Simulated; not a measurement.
The numbers below are computed, except where a source is named.
Ca4+, 16 electrons, occupied as [Ne] 3s2 3p4.

Code: a radial shooting solver on a logarithmic mesh with Libxc functionals. Model: Dirac Kohn-Sham, PBE, spin-unpolarised, spherical densities, finite nucleus; open shells fill j = l - 1/2 first; Fermi nuclear charge, rms radius 3.4776 fm.

Energy parts (hartree):
| part | energy |
|---|---|
| total | -675.27478 |
| kinetic | 680.73031 |
| electron-nucleus | -1572.55011 |
| Hartree | 250.93096 |
| exchange-correlation | -34.38594 |

Orbitals (lengths in bohr, moments of r in powers of bohr):
| orbital | occ. | eigenvalue (hartree) | <r> |
|---|---|---|---|
| 1s1/2 | 2 | -147.3180 | 0.07684 |
| 2s1/2 | 2 | -17.34354 | 0.3635 |
| 2p1/2 | 2 | -14.51817 | 0.3252 |
| 2p3/2 | 4 | -14.38200 | 0.3277 |
| 3s1/2 | 2 | -3.58300 | 1.096 |
| 3p1/2 | 2 | -2.85465 | 1.157 |
| 3p3/2 | 2 | -2.83762 | 1.163 |

The highest occupied level is 3p3/2 at -77.216 eV. For comparison, the ionisation energy in NIST's Atomic Spectra Database is 84.3 eV (semi-empirical). In exact Kohn-Sham theory the highest level is minus the ionisation energy, but local and semilocal functionals leave it too shallow, through self-interaction and a potential that decays too fast; potentials with the right tail come closer. Summed over all electrons, <r^2> = 10.12 bohr^2, which gives a Langevin (diamagnetic) susceptibility term of -8.01 x 10^-6 cm^3/mol. The electron density at the nucleus is 6171 e/bohr^3. The density falls to 0.001 e/bohr^3 at r = 2.66 bohr.

Beside tabulated values, note that spin-unpolarised runs miss the spin-polarisation part of the exchange energy of open shells.

Time and hardware: the run behind this needed 0.06 s of wall time on one thread (processor not recorded).
